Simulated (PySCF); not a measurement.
# Correlation energy of Pu²⁺ (plutonium, charge +2)

[Rn] 5f6, high-spin 7F determinant. Calculation: PySCF 2.14, in cc-pVDZ-X2C (9s8p6d4f1g, 100 functions); the spin-free X2C one-electron Hamiltonian (Gaussian nucleus). Frozen: [Kr] 4d10 4f14; 32 electrons correlated.

MP2 pair energies summed by pair of shells (mhartree):

```
 pair   energy  share (%)
5f-6p  -161.88       19.4
5d-5f  -126.97       15.2
5d-5d  -123.67       14.8
5d-6p   -99.83       11.9
6p-6p   -99.62       11.9
5f-5f   -71.89        8.6
5p-5d   -28.71        3.4
5d-6s   -27.99        3.3
6s-6p   -26.45        3.2
5f-6s   -25.08        3.0
5p-5f   -10.97        1.3
5p-5p    -8.50        1.0
5p-6p    -6.63        0.8
5s-5d    -4.61        0.6
6s-6s    -4.21        0.5
5p-6s    -4.20        0.5
5s-5p    -2.51        0.3
5s-5f    -1.51        0.2
5s-6p    -0.64        0.1
5s-5s    -0.53        0.1
5s-6s    -0.19        0.0
```

Total MP2 correlation energy: -836.59 mhartree.

Same-spin part -346.96 and opposite-spin part -489.62 mhartree; SCS-MP2 scales them by 1/3 and 6/5 to -703.20 mhartree.

This basis was not built for core-valence correlation, so the inner-shell part is incomplete.
